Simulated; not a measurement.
`[CH3][Sn]([NH2])([OH])[F]` → `[CH3][Sn][F]` + `NO` at 500 K and 1 bar (stannylene formation by 1,1-elimination).

Program: an electronic-structure code. Geometries: PBE0-D4/def2-TZVP. ΔE: electronic, gas phase. CBS: MP2 limit from def2 TZ/QZ plus the TZ coupled-cluster correction, frozen cores. This one scheme is used for every species. def2 core potentials past Kr. For Sn outer-core shells are correlated without core-valence functions, which leaves a few kJ/mol of doubt a bond. One conformer a species, not always the lowest.

```tsv
species	CCSD(T)/CBS energy (Eh)	H − E (kJ/mol)	S (J/(mol·K))
`[CH3][Sn]([NH2])([OH])[F]`	-485.44180	257.7	475.5
`[CH3][Sn][F]`	-353.71142	126.2	354.6
`NO`	-131.61350	127.7	259.2
```

H − E and S are ideal-gas, rigid-rotor, harmonic terms from PBE0-D4/def2-TZVP, for one conformer and one mirror image of each species. 1 Eh = 2625.50 kJ/mol, R = 8.31446 J/(mol·K).

Question: By hand: ΔE, ΔH, ΔS and ΔG.

Answer: ΔE = (-353.71142) + (-131.61350) − (-485.44180) = 0.11688 Eh = 306.9 kJ/mol. Δ(H − E) = 126.2 + 127.7 − 257.7 = -3.8, so ΔH = 303.1 kJ/mol. ΔS = 354.6 + 259.2 − 475.5 = 138.3 J/(mol·K). ΔG = 303.1 − 500 × (138.3)/1000 = 234.0 kJ/mol.

Question: By hand: the equilibrium constant, and the temperature at which ΔG would vanish if ΔH and ΔS stayed fixed.

Answer: log₁₀ K = −ΔG/(RT ln 10) = -24.4. ΔG = 0 at ΔH/ΔS = 2192 K.

The number of gas molecules changes by +1, which sets the sign of ΔS. A doubt of 5 kJ/mol in ΔE shifts log₁₀ K by 0.5 here. Other conformers and mirror images would add mixing entropy, several J/(mol·K) or more a flexible species. Modes under 60 cm⁻¹, often nearly free rotors, make the harmonic entropy too high. These are equilibria of isolated gas molecules and say nothing of rates. Largest T1 diagnostic: 0.015 (customary marks: 0.02 for closed shells, 0.045 for open ones).

Wall-clock times of runs on species here (5 to 11 atoms): PBE0-D4/def2-TZVP relaxation (3 runs), 3.8 to 64 s each; PBE0-D4/def2-TZVP vibrational analysis (3 runs), 9 s to 2.1 min each. They ran on 2 to 4 threads of AMD EPYC 7R13 or Intel Xeon Platinum 8488C (where recorded). Some hosts were shared, so the times are rough. The program was a development build.
